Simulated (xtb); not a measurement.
Input for xtb:
```
$ xtb mol.xyz --gfn 2 --chrg -1 --opt vtight --json

# file mol.xyz
5

O      1.68400405    -0.02527729    -0.22527707
Si     0.06216334     0.02004135    -0.03731613
H     -0.57360911     1.30928230    -0.13950932
H     -0.39535181    -0.45731208     1.35151477
H     -0.70255097    -0.92208153    -0.96411999
```

**Question.** What is the computed total energy at the end of the optimisation (GFN2-xTB (xtb))?

**Answer.** -7.5791 Eh

**Question.** What is the computed HOMO-LUMO gap (GFN2-xTB)?

**Answer.** 7.53 eV
